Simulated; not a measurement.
Harmonic frequencies (cm⁻¹) at PBE0-D4/def2-TZVP from the program: 457.

Problem. Which molecule is it?
A. `O=BOB=O`
B. `O=C1C=CC=CC1`
C. `ClBr`
D. `C=C/C=C\C`

Solution. C.

Wall-clock times of runs on species here: PBE0-D4/def2-TZVP vibrational analysis (4 runs), 11 s to 2.2 min each. They ran on 2 to 4 threads of AMD EPYC 7R13 or Arm Neoverse V2, plus one NVIDIA H100 GPU for one of the runs. Shared hosts and GPUs; development build.
